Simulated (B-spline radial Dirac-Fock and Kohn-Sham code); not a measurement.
## The Fr atom: differential elastic cross section for electrons at 2.09 keV

Calculated with a radial atomic solver, using relativistic (Dirac) partial waves in the static field of the Dirac-Fock atom with Furness-McCarthy exchange, without polarisation or absorption potentials.

Input file task.json (cfg lists n, l and occupation; rrms is the nuclear radius in fm):

```json
{"items": [{
  "Z": 87,
  "q": 0,
  "cfg": [[1, 0, 2], [2, 0, 2], [2, 1, 6], [3, 0, 2], [3, 1, 6], [3, 2, 10], [4, 0, 2], [4, 1, 6], [4, 2, 10], [4, 3, 14], [5, 0, 2], [5, 1, 6], [5, 2, 10], [6, 0, 2], [6, 1, 6], [7, 0, 1]],
  "A": 223,
  "rrms": 5.6951,
  "do": "elastic",
  "energies": [[2090.0, 0]],
  "theta": [0, 0.5, 1, 2, 4, 8, 12, 16, 24, 32, 45, 60, 75, 90, 105, 120, 135, 150, 165, 180]
}]}
```

Launch: `python xray2_run.py task.json out`

```csv
θ (°),dσ/dΩ (a₀²/sr),Sherman function
0,550,0.000
0.5,526,0.000
1,465,0.000
2,307,0.000
4,119,0.000
8,25.2,0.000
12,7.71,0.003
16,3.35,0.006
24,1.08,0.000
32,0.491,-0.028
45,0.202,-0.021
60,0.110,0.121
75,0.0506,0.058
90,0.0355,-0.300
105,0.0761,-0.040
120,0.0657,0.151
135,0.00250,0.932
150,0.120,-0.159
165,0.475,-0.049
180,0.687,0.000
```

Problem. What integrated cross sections go with this distribution?

Solution. The total elastic cross section is 9.83 a₀², the first transport cross section 1.33 a₀² and the second, weighted with (3/2) sin²θ, 1.28 a₀². The mean deflection is ⟨1 − cos θ⟩ = 0.136, and 5.9 % of the collisions scatter beyond 90°.

On this grid of angles the cross section has minima near 90°, 135°.

Phase shifts modulo π (rad) for κ = −1 to −5: 0.662, -1.421, -0.137, 1.301, -0.045.
